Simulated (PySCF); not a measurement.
## Po⁴¹⁺: ionisation energy

Po⁴¹⁺ [Kr] 4d7 [4d3/2^4 4d5/2^3, M_J = 9/2] → Po⁴²⁺ [Kr] 4d6 [4d3/2^4 4d5/2^2, M_J = 4], as a difference of total energies. Computed with PySCF 2.14 in an even-tempered Gaussian basis (16 s from 5 bohr⁻², ratio 2.8; 14 p from 6.5 bohr⁻², ratio 2.8; 9 d from 6.5 bohr⁻², ratio 2.8; 3 f from 28 bohr⁻², ratio 3), with the two-component X2C-1e Hamiltonian. Correlated levels: [Ar] 3d10 frozen; the 90 highest virtual spinors dropped. "Screened" scales the spin-orbit matrix elements by Boettger's factors to mimic the two-electron term; Breit and QED terms are absent.

```tsv
method	ionisation energy (eV)
GHF (spin-free)	2060.8
GMP2 (spin-free)	2061.1
GHF (screened spin-orbit)	2051.3
GMP2 (screened spin-orbit)	2051.2
```

Breit and QED terms and the two-electron picture change are absent.

The spin-free rows relax to the high-spin LS determinant and lack the spin-orbit shift.

The labels give the starting determinants; with spin-orbit coupling the two ends relaxed to ⟨J²⟩ = 24.75, ⟨L²⟩ = 16.12, ⟨S²⟩ = 2.62 and ⟨J²⟩ = 20.01, ⟨L²⟩ = 13.02, ⟨S²⟩ = 2.97.

For comparison: 2052 ± 4 eV (theoretical estimate listed by NIST; NIST Atomic Spectra Database, ionization energies).
